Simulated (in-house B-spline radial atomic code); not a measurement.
## One electron outside the [Ar] 3d10 core: Pa62+

Computed with a B-spline radial code for spherical atoms, no-pair Dirac-Coulomb Hamiltonian, finite nucleus. Rungs: frozen-core Dirac-Hartree-Fock (DHF); Brueckner orbitals from the second-order correlation potential; the same with the Coulomb interaction screened by the core and the hole-particle interaction summed; Breit and QED terms from differences of relaxed Dirac-Fock atoms, where computed. Partial waves beyond l = 6 are extrapolated. The tables show a selection of states; those near core-excited levels, with erratic corrections or far from their DHF start are never shown.

Command:
```bash
python run_mb.py task.json out
```
Settings (nuclear radius in fm, box in bohr, cutoff in hartree):
```
basis_form          2
Z                   91
core_configuration  [Ar] 3d10
rms_radius          5.69952
mass_number         231
speed_of_light      137.036
box_radius          3.352
lmax                6
intervals           57
virtual_cutoff      16562.0
```

Cost of the run: 42 s on 1 thread of AMD EPYC 9R45 96-Core Processor, with other jobs on the host.

Removal energies (eV):

| state | DHF | second order | screened | Breit + QED | final |
| --- | --- | --- | --- | --- | --- |
| 4s1/2 | 4461.46 | 4463.65 | 4463.57 | -8.1 | 4455.47 |
| 4p1/2 | 4317.4 | 4319.8 | 4319.71 | -7.65 | 4312.06 |
| 4p3/2 | 4010.21 | 4012.11 | 4012.04 | -4.43 | 4007.61 |
| 4d3/2 | 3800.01 | 3802.29 | 3802.21 | -3.15 | 3799.06 |
| 4d5/2 | 3736.29 | ? | ? | ? | ? |
| 4f5/2 | 3516.82 | ? | ? | ? | ? |
| 4f7/2 | 3497.53 | 3499.5 | 3499.45 | - | - |
| 5s1/2 | 2688.23 | 2689.4 | 2689.34 | -3.72 | 2685.62 |
| 5p1/2 | 2617.65 | 2618.93 | 2618.86 | -3.53 | 2615.32 |
| 5p3/2 | 2471.5 | 2472.59 | 2472.53 | -2.1 | 2470.44 |
| 5d3/2 | 2370.1 | 2371.31 | 2371.25 | -1.51 | 2369.74 |
| 5d5/2 | 2338.79 | 2339.88 | 2339.83 | -0.983 | 2338.85 |
| 5f5/2 | 2240.43 | 2241.35 | 2241.31 | - | - |
| 5f7/2 | 2229.73 | 2230.6 | 2230.57 | - | - |

(1) What does correlation do to 4d5/2?

(2) What does correlation do to 4f5/2?

(3) How does the lowest state compare with the NIST ionisation energy?

Electric-dipole lines from 4s1/2 (reduced matrix elements in atomic units, length form, static core polarisation, sign of DHF taken positive):

```json
{"upper": "4p1/2", "DHF": "0.233", "+ core polarisation": "0.2268", "+ Brueckner": "0.2267", "λ (nm)": "8.6456", "A (s⁻¹)": "8.06e+10"}
{"upper": "4p3/2", "DHF": "0.3403", "+ core polarisation": "0.3318", "+ Brueckner": "0.3317", "λ (nm)": "2.7684", "A (s⁻¹)": "2.63e+12"}
```

Magnetic hyperfine constants per unit nuclear g factor (MHz, nucleus as a uniformly magnetised ball; they apply to isotopes with nuclear spin):

```
state        DHF  + core polarisation  + Brueckner
4s1/2  5.284e+06             5.43e+06    5.442e+06
4p1/2  1.849e+06            1.902e+06    1.906e+06
4p3/2     139300               143400       143800
5s1/2  2.475e+06            2.536e+06    2.539e+06
5p1/2     875600               897800       899000
5p3/2      67540                68720        68830
```

## Answers

(1) It adds 2.085 eV to the removal energy in second order and 2.013 eV with screening; Breit and QED add -2.14 eV, for a final 3736.17 eV.

(2) It adds 2.12 eV to the removal energy in second order and 2.068 eV with screening, giving 3518.89 eV before Breit and QED terms, which weren't computed for this state.

(3) 4s1/2 is bound by 4455.5 eV, without recoil; NIST lists 4454 ± 5 eV (semi-empirical), a difference of +1.5 eV.
